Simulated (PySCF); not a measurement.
A PySCF script (with the pyscf-properties extension) for the NMR shieldings of (H2Al-mu-NCS)2, on a PBE0-D3(BJ)/def2-SVP geometry:

```python
import basis_set_exchange as bse
import numpy as np
from pyscf import gto, dft
from pyscf.prop import nmr

atoms = """
Al    1.344728    0.305273   -0.521162
H     1.433620    0.844575   -2.006614
H     2.575127    0.074048    0.448699
N     0.128534   -1.255588   -0.440000
C     0.219524   -2.393579   -0.868765
S     0.334347   -3.847683   -1.416415
Al   -1.312463   -0.329119    0.556034
H    -1.370273   -0.862756    2.045183
H    -2.562298   -0.106647   -0.389872
N    -0.106850    1.240324    0.452736
C    -0.215639    2.389705    0.844972
S    -0.352897    3.858709    1.346185
"""
names = {"Al": "pcSseg-2", "H": "pcSseg-1", "N": "pcSseg-1", "C": "pcSseg-1", "S": "pcSseg-1"}
basis = {el: gto.basis.parse(bse.get_basis(n, elements=[el], fmt="nwchem")) for el, n in names.items()}
mol = gto.M(atom=atoms, basis=basis, charge=0, verbose=0)
mf = dft.RKS(mol, xc="PBE0")
mf.grids.level = 2
mf.grids.alignment = dft.numint.BLKSIZE   # the property module wants whole blocks of grid points
mf.conv_tol = 1e-9
mf.kernel()

calc = nmr.RKS(mf)   # GIAO
C = mf.mo_coeff
Co = C[:, mf.mo_occ > 0]
resp = mf.gen_response(singlet=True, hermi=2)
def vind(x):   # induced exchange potential for any number of trial vectors
    d = np.einsum("pi,xij,qj->xpq", C, 2 * x.reshape(-1, C.shape[1], Co.shape[1]), Co, optimize=True)
    return np.einsum("xpq,pi,qj->xij", resp(d - d.transpose(0, 2, 1)), C, Co, optimize=True).ravel()
mo1, _ = nmr.rhf.solve_mo1(calc, with_cphf=vind)
sigma = calc.kernel(mo1)
for i, s in enumerate(sigma):   # ppm
    w = np.linalg.eigvalsh((s + s.T) / 2)
    print("%2d %-2s iso %8.1f  s11 %8.1f  s22 %8.1f  s33 %8.1f" % (i, mol.atom_pure_symbol(i), w.mean(), *w))
```

Q: What does it print?

A: 
```
 0 Al iso    432.8  s11    359.3  s22    402.2  s33    536.9
 1 H  iso     26.7  s11     23.9  s22     24.9  s33     31.2
 2 H  iso     26.7  s11     23.9  s22     24.9  s33     31.2
 3 N  iso    135.8  s11      9.3  s22     60.3  s33    337.8
 4 C  iso     11.6  s11   -132.2  s22   -103.0  s33    269.8
 5 S  iso    669.5  s11    464.8  s22    565.2  s33    978.6
 6 Al iso    432.8  s11    359.2  s22    402.1  s33    536.9
 7 H  iso     26.7  s11     23.9  s22     24.9  s33     31.2
 8 H  iso     26.7  s11     23.9  s22     24.9  s33     31.2
 9 N  iso    135.7  s11      9.2  s22     60.1  s33    337.8
10 C  iso     11.6  s11   -132.1  s22   -103.0  s33    269.9
11 S  iso    669.8  s11    465.2  s22    565.4  s33    978.8
```

These numbers come from an equivalent density-fitted implementation of the same equations, which agrees with the script to about 0.01 ppm for H and up to a few tenths of a ppm for heavy atoms, so last digits may differ.

Q: Turn these shieldings into chemical shifts. Shifts are taken against calculated references (same method and geometry level): [Al(H2O)6]3+ for 27Al (576.18 ppm); 1H (31.27 ppm), 13C (184.41 ppm) vs TMS; NH3 for 15N (265.67 ppm); 33S (495.66 ppm) vs CS2.

A: Averaging equivalent atoms: Al 0/6: 143.4; H 1/2/7/8: 4.59; N 3/9: 129.9; C 4/10: 172.8; S 5/11: -174 ppm. Experimental scales use liquid or dissolved standards, which lie at an offset from isolated NH3 (liquid NH3: subtract about 20 ppm).

Size and cost of the density-fitted run: 222 basis functions, 34 s wall time on 1 thread of an Arm Neoverse V2, shared host; peak memory 1.1 GiB.
